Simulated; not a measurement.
cerium atom (Ce), triplet (core potentials on Ce).

Input for the program:
Input:
```yaml
crystal:
  periodic: [false, false, false]
  atoms:
    - {symbol: Ce, position_ang: [0.00000000, 0.00000000, 0.00000000]}
basis:
  gaussian:
    orbitals: def2-SVP
hamiltonian:
  xc: b3lyp
magnetization: {spin_polarized: true, initial_magnetization: 2}
```

Q: What does this run give for the <S^2>, number of basis functions?

A: 
```json
{
 "<S^2>": "2.008",
 "number_of_basis_functions": "78"
}
```
